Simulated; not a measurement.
Ba2+, 54 electrons, occupied as [Xe] (the NIST ground configuration).

Method: scalar-relativistic Kohn-Sham, AM05, spin-polarised, spherical densities, finite nucleus; Fermi nuclear charge, rms radius 4.8378 fm; computed with a radial shooting solver on a logarithmic mesh with Libxc functionals.

Energy parts (hartree):
part                       energy
total                  -8128.6735
kinetic                 8578.7619
electron-nucleus      -19649.5067
Hartree                 3133.2268
exchange-correlation    -191.1555

Orbitals (lengths in bohr, moments of r in powers of bohr; r(max) is where P^2 peaks; r(90%) holds 90 % of the orbital's charge):
orbital	occ.	eigenvalue (hartree)	r(90%)	r(max)	<r^4>	<1/r>
1s	2	-1368.259	0.0461	0.01644	2.079e-06	60.65
2s	2	-216.7000	0.170	0.09295	0.0003475	13.95
2p	6	-194.4430	0.157	0.07465	0.0002528	13.27
3s	2	-46.09034	0.429	0.2666	0.01444	5.037
3p	6	-38.95427	0.435	0.2608	0.01509	4.781
3d	10	-28.57198	0.418	0.2150	0.01275	4.534
4s	2	-9.40148	0.970	0.6250	0.3841	2.085
4p	6	-7.09754	1.04	0.6537	0.5106	1.920
4d	10	-3.75129	1.21	0.6954	0.9137	1.655
4f	0	-0.38228	2.68	0.8252	27.99	0.9631
5s	2	-1.69106	2.34	1.469	13.08	0.8088
5p	6	-1.13587	2.75	1.666	24.72	0.6882
5d	0	-0.47045	4.21	2.299	132.6	0.4598
6s	0	-0.44583	5.62	3.591	431.3	0.3247

The highest occupied level is 5p at -30.908 eV. The electron density at the nucleus is 3.334e+05 e/bohr^3 (large components only).

Time and hardware: the calculation behind this took 0.23 s of wall time on one thread (processor not recorded).
